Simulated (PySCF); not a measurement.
# Ionisation energy of Po⁵¹⁺ by level of theory

Po⁵¹⁺ [Ar] 3d10 4s2 4p3 (4S) → Po⁵²⁺ [Ar] 3d10 4s2 4p2 (3P), as a difference of total energies. All numbers are calculated (PySCF 2.14, no relativity, point nucleus, in an even-tempered Gaussian basis (17 s from 6.9 bohr⁻², ratio 2.5; 11 p from 9 bohr⁻², ratio 2.5; 8 d from 16 bohr⁻², ratio 2.5; 4 f from 43 bohr⁻², ratio 2.7; 4 g from 65 bohr⁻², ratio 2.7)). Correlated levels: outer shells: [Ne] frozen; virtual orbitals above 40 to 60 times the deepest correlated orbital energy dropped. The calculations carry no spin-orbit coupling.

```tsv
method	ionisation energy (eV)
UHF	2896.0
LDA	2897.9
PBE	2897.3
PBE0	2897.4
r2SCAN	2898.0
M06	2897.5
MN15	2902.2
MP2 (outer shells)	2897.2
SCS-MP2 (outer shells)	2896.7
```

Spin-orbit coupling is strong in these open shells (close to jj coupling). The scalar numbers leave it out and a first-order estimate fails, so it can dominate the gap to the real levels.

The gap to the reference is mostly relativistic.

For comparison: 2938 ± 4 eV (theoretical estimate listed by NIST; NIST Atomic Spectra Database, ionization energies).
